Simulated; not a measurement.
Program: an electronic-structure code. Geometries: PBE0-D4/def2-TZVP. ΔE: electronic, gas phase. CCSD(T)/CBS adds triple-zeta CCSD(T) − MP2 to the extrapolated MP2 energy (def2 sets, frozen cores). DFT in def2-TZVPP. For Br outer-core shells are correlated without core-valence functions, which leaves a few kJ/mol of doubt a bond. Scalar relativity is left out up to krypton. Each species was taken in one conformer, which may not be the lowest. Close contacts that the SMILES don't draw, and that count in the energies: S···Al 2.50 Å in `[AlH2][O]CS[SiH3]`; S···Al 2.54 Å in `[AlH2][O]CS`.

Consider the ligand exchange at the Si–S bond: `[AlH2][O]CS[SiH3]` + `[OH][Al]([Cl])[Br]` → `[SiH3][O][Al]([Cl])[Br]` + `[AlH2][O]CS`.

Q: Is it downhill or uphill in electronic energy at CCSD(T)/CBS, and by how much? (Best estimate.)

A: the program gave: Downhill: ΔE = -0.52 eV.

Q: What do these levels give: PBE-D4, PBE0-D4, ωB97M-V, PBE0, HF/def2-TZVPP, MP2/def2-TZVPP, SCS-MP2/def2-TZVPP, CCSD/def2-TZVPP, MP2/def2-QZVPP, SCS-MP2/def2-QZVPP, HF/CBS(def2), CCSD/CBS(def2)? (An estimate is asked.)

A: The calculation gave: PBE-D4 -0.34, PBE0-D4 -0.41, ωB97M-V -0.52, PBE0 -0.46, HF/def2-TZVPP -0.86, MP2/def2-TZVPP -0.53, SCS-MP2/def2-TZVPP -0.62, CCSD/def2-TZVPP -0.62, MP2/def2-QZVPP -0.51, SCS-MP2/def2-QZVPP -0.60, HF/CBS(def2) -0.88, CCSD/CBS(def2) -0.58 eV.

Largest T1 diagnostic among the species: 0.013.

The D4 term adds +0.09 eV with B3LYP and +0.04 eV with PBE0; it sums over pairs of atoms, weighted by their polarisabilities, and B3LYP, whose exchange is more repulsive, gets the larger term. From PBE to PBE0 (25 % exact exchange), in def2-TZVPP and without D4, ΔE moves by −0.07 eV. In def2-TZVPP, CCSD(T) changes the Hartree–Fock value by +0.29 eV (the triples alone add +0.06 eV) and MP2 changes it by +0.33 eV.

B3LYP here is the variant with VWN-RPA as its local correlation; programs differ in this.

Wall times of runs on species here (5 to 12 atoms): PBE-D4/def2-TZVPP single point (4 runs), 1 to 4.4 s each; PBE0-D4/def2-TZVPP single point (4 runs), 1.4 to 6 s each; wB97M-V/def2-TZVPP single point (4 runs), 4.4 to 23 s each; MP2/def2-QZVPP single point (4 runs), 7.5 to 34 s each; CCSD(T)/def2-TZVPP single point (4 runs), 50 s to 4.1 min each; PBE0-D4/def2-TZVP vibrational analysis (3 runs), 59 s to 3.9 min each. They ran on 2 to 4 threads of various AMD EPYC and Arm Neoverse processors (where recorded). Some hosts were shared with other jobs. The program was a development build.
